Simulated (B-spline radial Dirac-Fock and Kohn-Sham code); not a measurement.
**Binding energies of Po¹⁶⁺**

System: the Po¹⁶⁺ ion in the configuration [Xe] 4f14; nuclear rms radius 5.5628 fm (A = 209).

Method: Dirac-Fock ΔSCF + Breit + QED. Computed with a radial atomic solver. Correlation energy is missing from these numbers. Energies are counted from the vacuum level.

All terms are in eV, carry their sign (relaxation lowers the binding energy) and add up to the binding energy; ⟨r⟩ is the mean radius of the orbital in the initial state.

```
subshell  −ε (Koopmans)  relaxation    Breit  self-energy  vacuum polarisation  binding energy  ⟨r⟩ (bohr)
       K        94070.4      -87.93  -350.97      -238.38                52.55         93445.6       0.016
      L1        17404.7      -49.39   -41.60       -36.75                 7.70         17284.7       0.065
      L2        16713.2      -54.51   -68.66        -1.75                 0.61         16588.9       0.053
      L3        14253.0      -50.03   -39.10        -3.14                -0.25         14160.5       0.062
      M1         4544.9      -24.59    -7.96        -8.58                 1.77          4505.5       0.168
      M2         4234.1      -25.88   -13.49        -0.60                 0.15          4194.3       0.159
      M3         3674.0      -23.48    -7.14        -0.80                -0.07          3642.5       0.175
      M4         3172.2      -26.68    -5.97         0.59                -0.08          3140.0       0.152
      M5         3054.9      -25.85    -3.90         0.28                -0.08          3025.4       0.157
      N1         1342.7       -7.27    -1.79        -2.19                 0.45          1331.9       0.369
      N2         1205.6       -7.31    -3.06        -0.11                 0.03          1195.2       0.370
      N3         1064.3       -6.11    -1.44        -0.16                -0.02          1056.6       0.402
      N4          841.0       -6.25    -0.98         0.17                -0.02           833.9       0.405
      N5          814.2       -5.88    -0.50         0.10                -0.02           807.9       0.416
      N6          523.9       -6.19     0.00         0.13                -0.02           517.8       0.416
      N7          517.6       -6.00     0.20         0.11                -0.02           511.9       0.422
      O1          494.2       -0.78    -0.44        -0.54                 0.11           492.5       0.775
      O2          437.6       -0.77    -0.70        -0.02                 0.01           436.1       0.806
      O3          403.9       -0.60    -0.32        -0.03                -0.01           403.0       0.865
```

For the deepest level, K (1s), the Breit terms make up -0.376 % of the binding energy, QED -0.199 % and orbital relaxation -0.094 %.

Spin-orbit splittings: 2p 2428.5 eV, 3p 551.8 eV, 3d 114.7 eV, 4p 138.6 eV, 4d 25.97 eV, 4f 5.90 eV, 5p 33.18 eV.

Going to the tabulated ground configuration of the next ion removes an electron from O3 (5p3/2), computed at 403.0 eV. NIST lists 416 ± 21 eV as the ionisation energy of this species (theoretical), +13.03 eV from the computed value, within the stated uncertainty.
